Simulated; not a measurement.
Neutral magnesium, configuration [Ne] 3s1.75 3d0.25 (fractional occupations, a model configuration).

All-electron calculation, Dirac Kohn-Sham, PBE, spin-unpolarised, spherical densities, finite nucleus; open shells fill j = l - 1/2 first; Fermi nuclear charge, rms radius 3.057 fm. Program: a radial shooting solver on a logarithmic mesh with Libxc functionals.

Energy parts (eV):
total: -5448.596
kinetic: 5456.611
electron-nucleus: -13052.666
Hartree: 2590.944
exchange-correlation: -443.486

Orbitals (lengths in bohr, moments of r in powers of bohr; r(max) is where P^2 peaks):
orbital  occ.  eigenvalue (eV)     <r>    <1/r>   r(max)
1s1/2       2        -1261.309  0.1306    11.63  0.08507
2s1/2       2         -81.5444  0.6970    2.102   0.5467
2p1/2       2         -48.5038  0.6876    1.962   0.4777
2p3/2       4         -48.2153  0.6899    1.953   0.4792
3s1/2    1.75          -5.9217   3.049   0.4355    2.506
3d3/2    0.25          -0.2769   21.56  0.05303    21.86

The highest occupied level is 3d3/2 at -0.277 eV. The density falls to 0.001 e/bohr^3 at r = 4.36 bohr. Summed over all electrons, <r^2> = 152.3 bohr^2, which gives a Langevin (diamagnetic) susceptibility term of -121 x 10^-6 cm^3/mol.

Empty levels of this run are not shown, since the potential may be unsettled where no density lies.

Cost: the calculation behind this needed 0.3 s on one thread (processor not recorded).
